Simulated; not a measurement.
H2F4Ga2, singlet, at a GFN2-xTB geometry (such geometries of metal compounds can be far from the true shape); the program with PBE/def2-TZVPD.

Here is a job for the program.
Input:
```yaml
crystal:
  periodic: [false, false, false]
  atoms:
    - {symbol: Ga, position_ang: [1.02410908, -0.96261195, 0.67172530]}
    - {symbol: Ga, position_ang: [-1.02410908, 0.96261195, -0.67172530]}
    - {symbol: H, position_ang: [-0.87284937, 2.39473691, -0.29883043]}
    - {symbol: F, position_ang: [2.17378474, -0.24161863, 1.73901286]}
    - {symbol: F, position_ang: [0.77405110, 0.16423897, -0.94475280]}
    - {symbol: H, position_ang: [0.87284937, -2.39473691, 0.29883043]}
    - {symbol: F, position_ang: [-0.77405110, -0.16423897, 0.94475280]}
    - {symbol: F, position_ang: [-2.17378474, 0.24161863, -1.73901286]}
basis:
  gaussian:
    orbitals: def2-TZVPD
hamiltonian:
  xc: pbe
```

Output, abridged:

```
Functional definition: PBE
1642 factors; their error is unknown
mean field evaluation 1: about -115630.6788 eV, gradient 8.9e1 eV
mean field evaluation 2: about -115571.5511 eV, gradient 2.2e2 eV
mean field evaluation 4: about -115640.4603 eV, gradient 1.4e1 eV
mean field evaluation 8: about -115640.6911 eV, gradient 3.3e-1 eV
mean field evaluation 16: about -115640.6568 eV, gradient 1.8e-4 eV
mean field -115640.65675797 eV, -4249.7157518029 hartree, gradient 1.4e-5 eV, S^2 0.000000; 0 other end points of the search recorded, 0 dependent functions left out
reference -115640.65682157 eV, -4249.7157541404 hartree; 50, 50 occupied and 236, 236 virtual orbitals, 1642 factors
Total energy: -115640.65682157 eV, -4249.7157541404 hartree
```
